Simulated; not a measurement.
Energy profile

The step: CH₆GaNS ([CH3][Ga]([NH2])[SH]) → CH₃GaS ([CH3][Ga][S]) + NH₃ (still joined by a long Ga–N bond); bonds formed: N2–H4; bonds broken: S3–H4; bonds weakened to dative contacts: Ga1–N2 (atoms numbered as in the saddle structure below).

Ga1  (-0.566, 0.048, -0.027)
N2  (0.701, -0.251, -1.517)
S3  (-2.109, -0.002, -1.502)
H4  (-0.616, -0.205, -2.059)
C5  (-0.067, 0.237, 1.845)
H6  (1.339, 0.492, -1.782)
H7  (1.205, -1.129, -1.575)
H8  (0.362, -0.699, 2.209)
H9  (-0.935, 0.489, 2.456)
H10  (0.686, 1.020, 1.953)
(Å)

Electronic energies by CCSD(T) at an estimated basis limit (MP2 extrapolated from triple and quadruple zeta, plus CCSD(T) − MP2 in triple zeta), on PBE0-D4/def2-TZVP structures; CH6GaNS, closed shell; no counterpoise correction. Basis: def2-TZVPP and def2-QZVPP; cores frozen in the correlated methods. Filled d shells of the heavier atoms are correlated. The def2 sets are not built for correlating such inner shells, so the correlated values are less sure here. Extrapolation: Hartree–Fock as exp(−7.88 √X), correlation as X^−2.97.

Q: Give the profile in kcal/mol, counted from the start structure. (To be estimated.)

A: The calculation gives:
```
                                                                                                        point  kcal/mol
                                                                                              start structure      0.00
                                                                                                       saddle     29.06
                                                                                                end structure      8.16
separated: CH3GaS (linked as [CH3][Ga][S]; Ga1, S3, C5, H8, H9, H10; singlet) + NH3 (N2, H4, H6, H7; singlet)     24.60
```

No T1 diagnostic of these runs exceeds 0.017.

For scale, one of the runs: CCSD(T)/def2-TZVPP, 236 basis functions, launched by `dft run in.yaml --threads 4 --pin off --events-out ev --progress --plain --max-ram 9574MiB`. Hardware: 4 CPU threads of an Intel Xeon, shared host. Wall time 3.1 min; peak host memory 4.2 GiB.
